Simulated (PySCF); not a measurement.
Where the electron goes

Compound: Cu(acnac)(CO), C₆H₈CuNO₂ (singlet state).
Geometry (PBE0-D3(BJ)/def2-SVP, Å), atoms numbered from 1 in this order:
```xyz
18
C6H8CuNO2 angstrom
Cu    -0.9488   -2.0239    0.0093
O      0.9388   -1.5310   -0.0060
C      1.3462   -0.3321   -0.0058
C      2.8437   -0.1643   -0.0179
C      0.5369    0.8158    0.0047
C     -0.8744    0.8417    0.0149
C     -1.5509    2.1894    0.0177
N     -1.6386   -0.2323    0.0192
H      3.1615    0.8861   -0.0207
H      3.2684   -0.6714    0.8623
H      3.2546   -0.6726   -0.9039
H      1.0453    1.7798    0.0032
H     -0.8317    3.0172    0.0418
H     -2.2144    2.2791    0.8926
H     -2.1765    2.2997   -0.8827
H     -2.6277    0.0010    0.0254
C     -1.5839   -3.7047    0.0115
O     -2.0049   -4.7605    0.0121
```

Computed, not measured: TDDFT CAM-B3LYP/def2-SVPD, vertical, gas phase, core orbitals frozen in the response (PySCF).

Kohn–Sham orbitals with the atoms that hold most of them (Löwdin shares over 4%, at most four atoms; ? is withheld):

```
orbital  ε (eV)                           atoms
 LUMO+2    0.34  C6 22%, C3 21%, N8 15%, O2 13%
 LUMO+1   -0.03       C17 42%, O18 30%, Cu1 22%
   LUMO   -0.50       C17 42%, O18 27%, Cu1 24%
   HOMO       ?                               ?
 HOMO-1   -7.96                               ?
 HOMO-2   -9.51          Cu1 79%, C17 7%, O2 6%
 HOMO-3   -9.66  Cu1 56%, N8 12%, O2 10%, C6 9%
```

Q: Give the leading atoms of the HOMO.

A: C5 (bonded to 2 C and H) 33%; N8 (bonded to C, Cu and H) 19%; O2 (bonded to C and Cu) 14%; C3 (bonded to 2 C and O) 12%. By element: carbon 45% or more, nitrogen 19%, oxygen 14% or more.

Q: Which atoms hold the HOMO-1, and with what shares?

A: O2 (bonded to C and Cu) 31%; Cu1 (bonded to C, N and O) 30%; N8 (bonded to C, Cu and H) 11%; C17 (bonded to Cu and O) 5%.

Q: What is the HOMO energy, and the HOMO–LUMO gap?

A: ε(HOMO) = -7.24 eV; the gap is 6.74 eV (0.2478 hartree).

Q: How does S1 compare with the orbital gap of 6.74 eV?

A: S1 is at 3.73 eV (f = 0.0002), 3.02 eV below the gap, made of HOMO-1→LUMO (88%). Its leading pair isn't HOMO and LUMO; the energies of that pair differ by 7.47 eV. 

Q: Give energy, strength and leading configuration of S1, S2, S4 and S6, and follow the Löwdin shares of the leading atoms from the occupied to the empty orbital.

A: 
- S1 (3.73 eV, f 0.0002), HOMO-1→LUMO (88%): O2 31% → at most 4%, Cu1 30% → 24%, C17 5% → 42%, O18 at most 5% → 27%; the Löwdin share of copper is 30% in HOMO-1 and 24% in LUMO
- S2 (4.21 eV, f 0.034), HOMO→LUMO (73%): C5 33% → at most 4%, N8 19% → at most 4%, C17 at most 13% → 42%, O18 at most 13% → 27%; the Löwdin share of copper is at most 13% in HOMO and 24% in LUMO
- S4 (4.65 eV, f 0.0000), HOMO→LUMO+1 (86%): C5 33% → at most 4%, N8 19% → at most 4%, C17 at most 13% → 42%, O18 at most 13% → 30%; the Löwdin share of copper is at most 13% in HOMO and 22% in LUMO+1
- S6 (4.76 eV, f 0.0087), HOMO-2→LUMO (90%): Cu1 79% → 24%, C17 7% → 42%, O18 at most 4% → 27%; the Löwdin share of copper is 79% in HOMO-2 and 24% in LUMO

Timing: the TDDFT CAM-B3LYP/def2-SVPD run behind this (18 atoms in its input) took 2.8 min of wall time on 2 threads of Intel Xeon Platinum 8175M, with a peak memory of 1.9 GiB. The host was shared with other jobs, which can slow a run.
